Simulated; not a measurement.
Computed with an electronic-structure code on PBE0-D4/def2-TZVP structures; ΔE is electronic, products minus reactants. CCSD(T)/CBS adds triple-zeta CCSD(T) − MP2 to the extrapolated MP2 energy (def2 sets, frozen cores). This one scheme is used for every species. Functionals use def2-TZVPP. B3LYP here is the variant with VWN-RPA as its local correlation; programs differ in this. For Ga outer-core shells are correlated without core-valence functions, which leaves a few kJ/mol of doubt a bond. Scalar relativity is left out up to krypton. Each species was taken in one conformer, which may not be the lowest. Close contacts that the SMILES don't draw, and that count in the energies: S···Ga 2.84 Å in `[CH3][GaH][SiH2]S`.

Consider the substitution at a C–Ga bond: `[CH3][GaH][SiH2]S` + `COB(O)Cl` → `COB(Cl)OC` + `S[SiH2][GaH2]`.

CCSD(T)/CBS gives +0.92 eV.

Another level gave +0.53 eV. Which?
A. HF/def2-TZVPP
B. B2PLYP/def2-TZVPP
C. B3LYP-D4/def2-TZVPP
D. PBE0-D4/def2-TZVPP

A. HF/def2-TZVPP 0.53, B2PLYP 0.83, PBE0-D4 0.89, B3LYP-D4 0.79 eV.

Largest T1 diagnostic among the species: 0.013.

In def2-TZVPP, CCSD(T) changes the Hartree–Fock value by +0.36 eV (the triples alone add +0.05 eV) and MP2 changes it by +0.46 eV.

CCSD(T)/CBS has its own doubt, a few kJ/mol and more with outer-core shells, so smaller differences from it don't rank the levels.

Wall-clock times of runs on species here (8 to 12 atoms): PBE0-D4/def2-TZVPP single point (4 runs), 1.6 to 4.3 s each; PBE0-D4/def2-TZVP vibrational analysis (2 runs), 56 s to 3.7 min each. They ran on 2 to 4 threads of various AMD EPYC and Arm Neoverse processors. The hosts were shared with other jobs. The program was a development build.
